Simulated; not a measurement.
Excited configurations of Pu III: one electron is placed in a higher orbital outside [Rn] 5f5. The ground configuration is [Rn] 5f6. All-electron calculation, Dirac Kohn-Sham, PBE, spin-unpolarised, spherical densities, finite nucleus; open shells fill j = l - 1/2 first; Fermi nuclear charge, rms radius 5.8948 fm. Program: a radial shooting solver on a logarithmic mesh with Libxc functionals. Excitation = E - E(ground); binding = E(ion) - E, where the ion is the core of charge +3; n* = 3/sqrt(2 binding) in atomic units, and the quantum defect is n - n*.

outer orbital,excitation (eV),binding (eV),quantum defect,eigenvalue (eV)
6d3/2,2.853,18.867,3.452,-14.694
6f5/2,13.936,7.784,2.034,-6.182
7s1/2,2.422,19.299,4.481,-16.134
7p1/2,6.542,15.179,4.160,-12.543
7d3/2,12.596,9.125,3.337,-7.611
7f5/2,16.533,5.188,2.142,-4.304

The Delta-SCF ionisation energy is 21.721 eV (NIST Atomic Spectra Database: 21.1 eV, semi-empirical). Self-interaction in the functional shifts the binding energies and quantum defects, so they are the method's values and not measured ones. Spin polarisation and multiplet splitting are left out, so open shells lie too high by an amount that depends on their filling.

Beside tabulated values, note that spin-unpolarised runs miss the spin-polarisation part of the exchange energy of open shells.

Run times: 8 timed runs behind this took 0.28 to 0.32 s of wall time each (median 0.3 s), on one thread (processor not recorded).
